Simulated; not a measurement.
Reactions of `C=C=CCF`.

Gas-phase electronic energies from the program, PBE0-D4/def2-TZVP geometries. CCSD(T)/CBS adds triple-zeta CCSD(T) − MP2 to the extrapolated MP2 energy (def2 sets, frozen cores). This one scheme is used for every species. Functionals use def2-TZVPP. For Se outer-core shells are correlated without core-valence functions, which leaves a few kJ/mol of doubt a bond. Scalar relativity is left out up to krypton. Each species was taken in one conformer, which may not be the lowest.

```
                                                            reaction  CCSD/CBS(def2) (eV)  ωB97M-V (eV)  r2SCAN-D4 (eV)  PBE0-D4 (eV)  CCSD(T)/CBS(def2) (eV)
`C=C=CCF` + `F[CH]1[CH2][AlH]1` → `F[CH2][Al]1[CH2][CH]1F` + `C=C=C`                 0.03          0.00           -0.01          0.02                    0.03
                 `C=C=CCF` + `C=C[SiH3]` → `C=C([SiH3])CF` + `C=C=C`                -0.02         -0.05           -0.06         -0.05                   -0.03
                     `C=C=CCF` + H₂Se → `C=C=C[SeH]` + fluoromethane                 0.22          0.23            0.20          0.20                    0.20
                                              `C=C=CCF` → `CC1C=C1F`                 1.06          1.01            1.01          0.90                    1.04
                                              `C=C=CCF` → `FCC1=CC1`                 0.87          0.85            0.88          0.76                    0.87
```

Largest T1 diagnostic: 0.013, for `F[CH2][Al]1[CH2][CH]1F`.

Wall times of runs on species here (3 to 12 atoms): PBE0-D4/def2-TZVPP single point (11 runs), 0.55 to 3.5 s each; B97M-V/def2-TZVPP single point (9 runs), 2.3 to 13 s each; PBE0-D4/def2-TZVP relaxation (11 runs), 3.7 to 80 s each; CCSD(T)/def2-TZVPP single point (11 runs), 1.4 s to 4.9 min each. They ran on 2 to 4 threads of various AMD EPYC and Arm Neoverse processors (where recorded). Some hosts were shared, so the times are rough. The program was a development build.
